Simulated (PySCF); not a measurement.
A GIAO shielding run with PySCF (density fitting, non-relativistic, gas phase) on `[SiH2]([SiH2]C#C)[SiH2]O[SiH3]`, C₂H₁₀OSi₄:

```
$ OMP_NUM_THREADS=1 python probes_run.py task.json out

{"job": {"kind": "nmr", "xc": "PBE0", "basis": "pcSseg-1"}, "charge": 0, "multiplicity": 1}
C     -4.268360     0.743764     1.127765
C     -3.182494     0.895905     0.633395
Si    -1.504574     1.084071    -0.129950
Si    -0.675761    -0.980022    -0.815958
Si     1.155554    -1.756061     0.348661
O      2.327686    -0.638876     0.162696
Si     3.120544     0.722477    -0.176558
H     -5.220054     0.620965     1.560913
H     -0.677477     1.724485     0.907200
H     -1.693965     2.078545    -1.199228
H     -1.749405    -1.990031    -0.766219
H     -0.380350    -0.886091    -2.261394
H      1.798496    -2.994711    -0.103220
H      0.965251    -1.847024     1.802452
H      2.548288     1.267934    -1.409176
H      4.518321     0.335506    -0.341162
H      2.911304     1.631195     0.948797
```

Hardware: 1 thread of an Arm Neoverse V1, shared host. The job also computes population analyses, field gradients.

(1) How large is the calculation?

(2) How long does it take, and how much memory does it need?

Answers

(1) 86 electrons, 197 basis functions and 1119 auxiliary functions.

(2) 49 s of wall time, with 14 SCF cycles and 5 response iterations; peak memory 0.86 GiB. Times on a shared host scatter by some tens of per cent.
